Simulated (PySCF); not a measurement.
# `[O+]#[C-]->[Fe-2](<-[AsH3])(<-[N]#[O+])<-[N]#[O+]`, CH$_{3}$AsFeN$_{2}$O$_{3}$

Geometry:
| atom | x (Å) | y (Å) | z (Å) |
| --- | --- | --- | --- |
| Fe1 | 0.404 | 0.462 | 0.281 |
| N2 | 0.211 | 0.489 | 1.882 |
| O3 | 0.103 | 0.608 | 3.042 |
| N4 | 1.850 | 0.503 | -0.432 |
| O5 | 2.905 | 0.643 | -0.921 |
| C6 | -0.453 | 1.948 | -0.329 |
| O7 | -0.875 | 2.965 | -0.637 |
| As8 | -0.728 | -1.376 | -0.514 |
| H9 | -0.259 | -2.784 | -0.311 |
| H10 | -1.044 | -1.685 | -1.940 |
| H11 | -2.113 | -1.774 | -0.119 |

Method: GIAO PBE/def2-SVP (def2-TZVP on Fe) magnetisability, rotational g tensor and spin-rotation constants, non-relativistic, gas phase (PySCF). Geometry: GFN2-xTB.

The calculation is non-relativistic, which matters for the atoms heavier than Zn.

(1) What are the magnetisability and the molar susceptibility?

(2) Split it along the inertial axes a, b, c into diamagnetic and paramagnetic parts about the centre of mass, with the quadrupole moment.

(3) And the rotational g tensor?

Answers

(1) Isotropic -1093 × 10⁻³⁰ J/T², or -65.8 × 10⁻⁶ cm³/mol; principal values -1243, -1082, -952 × 10⁻³⁰ J/T², anisotropy 252 × 10⁻³⁰ J/T² (root of half the summed squared differences of the principal values). The susceptibility is in cgs units.

(2) 
```csv
axis,χ (10⁻⁶ cm³/mol),diamagnetic (10⁻⁶ cm³/mol),paramagnetic (10⁻⁶ cm³/mol),summed x² of all electrons (Å²),quadrupole Θ (D Å)
a,-57.4,-1069.1,1011.8,222.7,+5.63
b,-74.9,-1424.7,1349.8,138.9,-3.46
c,-65.2,-1534.1,1468.9,113.1,-2.17
```
Anisotropies 2χaa − χbb − χcc = +25.3 and 2χbb − χaa − χcc = -27.2 × 10⁻⁶ cm³/mol. Θ is traceless in Buckingham's convention.

(3) 
| axis | rotational constant (GHz) | g | nuclear part | electronic part |
| --- | --- | --- | --- | --- |
| a | 1.1414 | -0.0339 | 0.5086 | -0.5426 |
| b | 0.8104 | -0.0154 | 0.4985 | -0.5139 |
| c | 0.7490 | -0.0179 | 0.4990 | -0.5169 |

Asymmetric top; isotopes 75As, 12C, 56Fe, 1H, 14N, 16O; no vibrational averaging.

Cost: the PySCF run behind this (11 atoms in its input) took 3.3 min on one thread of Arm Neoverse V1, with a peak memory of 1.1 GiB. The host was shared, so the time is rough.
